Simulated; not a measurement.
# Ligand exchange: BH(CH3)Cl + Cd(CH3)(OH) → BH(CH3)(OH) + Cd(CH3)Cl

Species: BH(CH3)Cl, singlet; Cd(CH3)(OH), singlet; BH(CH3)(OH), singlet; Cd(CH3)Cl, singlet. The partners trade Cl for OH: B–Cl and Cd–OH bonds give way to B–OH and Cd–Cl.

Shapes, held fixed at every level: PBE0-D4/def2-TZVP. Flexible molecules stand in one conformer, not always the lowest. Programs: an electronic-structure code. Electronic energies: no zero-point or thermal term.

```
                level                    kind  ΔE (kJ/mol)  less CCSD(T)/def2-TZVPP core time (sum over the molecules)
     SPW92/def2-TZVPP                     LDA       -159.4                     +2.5                              6.4 s
  BHLYP-D4/def2-TZVPP           global hybrid       -179.1                    -17.2                               13 s
   PBE0-D4/def2-TZVPP           global hybrid       -166.5                     -4.6                               13 s
r2SCAN0-D4/def2-TZVPP           global hybrid       -171.7                     -9.8                               22 s
   wB97M-V/def2-TZVPP  range-separated hybrid       -168.6                     -6.7                               50 s
         MP2/def2-SVP     perturbation theory       -178.5                    -16.6                                  –
       MP2/def2-TZVPP     perturbation theory       -158.2                     +3.7                                  –
   CCSD(T)/def2-TZVPP   coupled cluster or CI       -161.9                      0.0                            5.5 min
```

The highest level, CCSD(T)/def2-TZVPP, gives ΔE = -161.9 kJ/mol; the levels span -179.1 to -158.2. The column of differences is taken from that level and isn't an error. No measured value is set beside it here. For atoms past krypton def2 sets carry core potentials with scalar relativity. Outer-core shells of Cd are correlated, in sets that cover them unevenly. Core time is wall time times threads, on shared x86 and Arm servers, and rough.

Time and hardware: 31 timed runs behind this (inputs of 6 to 8 atoms) took 0.5 to 56 s of wall time each (median 1.9 s), on 2 to 4 threads of Arm Neoverse V2 (where recorded). Among them: PBE0-D4/def2-TZVPP single point (4 runs), 0.9 to 1.9 s each on 2 to 4 threads; CCSD(T)/def2-SVP single point (4 runs), 1.1 to 2.9 s each on 2 to 4 threads; wB97M-V/def2-TZVPP single point (4 runs), 3.4 to 6.5 s each on 2 to 4 threads; PBE0-D4/def2-TZVP vibrational analysis (3 runs), 24 to 52 s each on 2 threads. Each time covers all that its run computed. Some hosts were shared, and the program was a development build.
